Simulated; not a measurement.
The actinium ion Ac53+, 36 electrons, occupied as [Kr]. All-electron calculation, non-relativistic Kohn-Sham, LB94 model potential, spin-polarised, spherical densities, point nucleus; relativity is left out, which matters for an element this heavy. Program: a radial shooting solver on a logarithmic mesh with Libxc functionals.

Normalised radial functions P(r) = r R(r), r in bohr:

| r | 4s |
|---|---|
| 0.001308 | 0.1855 |
| 0.00165 | 0.2267 |
| 0.002097 | 0.2764 |
| 0.002666 | 0.3328 |
| 0.003389 | 0.3945 |
| 0.004309 | 0.4576 |
| 0.005477 | 0.5156 |
| 0.006963 | 0.5578 |
| 0.008852 | 0.5685 |
| 0.01116 | 0.5299 |
| 0.01419 | 0.4175 |
| 0.01804 | 0.2132 |
| 0.02293 | -0.0841 |
| 0.02916 | -0.4403 |
| 0.03706 | -0.7677 |
| 0.04712 | -0.9230 |
| 0.0599 | -0.7480 |
| 0.07554 | -0.1974 |
| 0.09603 | 0.6176 |
| 0.1221 | 1.2492 |
| 0.1552 | 1.1558 |
| 0.1973 | 0.1412 |
| 0.2508 | -1.2616 |
| 0.3188 | -2.0731 |
| 0.4053 | -1.8051 |
| 0.5111 | -0.9767 |
| 0.6498 | -0.3041 |
| 0.826 | -0.0501 |
| 1.05 | -0.0038 |

4s: eigenvalue -3319.5 eV, 3 radial nodes at r = 0.0216, 0.0803, 0.202 bohr, <r> = 0.339 bohr, 90 % of the charge inside 0.477 bohr.

The run behind this took 0.13 s (wall time) on one thread (processor not recorded).
